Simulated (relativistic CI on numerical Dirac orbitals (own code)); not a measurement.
**Np XLVII: q coefficients**

Calculated at this level of theory: Dirac-Coulomb-Breit CI, separate exchange-only KLI orbitals for each configuration, derivatives by finite differences, unscaled Slater integrals, QED left out (own radial code, finite nucleus).

Configuration list (outside the closed core [Ar] 3d10): 4s2 4p6 4d10 4f, 4s2 4p6 4d9 4f2, 4s2 4p5 4d10 4f2, 4s2 4p6 4d10 5s, 4s2 4p6 4d10 5p, 4s 4p6 4d10 4f2, 4s2 4p6 4d10 5d, 4s2 4p6 4d9 4f 5s. Levels of other configurations are missing.

With x = (α/α₀)² − 1 an excitation energy changes as ω = ω₀ + qx; K = 2q/ω₀ is the relative enhancement. Terms are leading LS components, so labels can repeat.

Lowest level 4s2 4p6 4d10 4f 2F°_5/2.

| Level | ω₀ (cm⁻¹) | q (cm⁻¹) | K |
| --- | --- | --- | --- |
| 4s2 4p6 4d10 4f 2F°_7/2 | 130887 | 123000 | 1.88 |
| 4s2 4p6 4d9 4f2 4F_3/2 | 2323555 | 27990 | 0.0241 |
| 4s2 4p6 4d9 4f2 4F_5/2 | 2325607 | 19980 | 0.0172 |
| 4s2 4p6 4d9 4f2 4G_7/2 | 2353080 | 21910 | 0.0186 |
| 4s2 4p6 4d9 4f2 2K_13/2 | 2372581 | 11660 | 0.00983 |
| 4s2 4p6 4d9 4f2 4H_9/2 | 2386965 | 16980 | 0.0142 |
| 4s2 4p6 4d9 4f2 4F_5/2 | 2394127 | 24190 | 0.0202 |
| 4s2 4p6 4d9 4f2 4I_11/2 | 2402733 | 14280 | 0.0119 |
| 4s2 4p6 4d9 4f2 4D_3/2 | 2421665 | 31970 | 0.0264 |
| 4s2 4p6 4d9 4f2 4G_7/2 | 2427796 | 23280 | 0.0192 |
| 4s2 4p6 4d9 4f2 4P_1/2 | 2442130 | 32520 | 0.0266 |
| 4s2 4p6 4d9 4f2 4F_7/2 | 2447481 | 137200 | 0.112 |
| 4s2 4p6 4d9 4f2 2H_9/2 | 2454842 | 24470 | 0.0199 |

At this charge energies of transitions that change n are usually good to better than 1 %, and those within a shell (Δn = 0) to a few per cent.
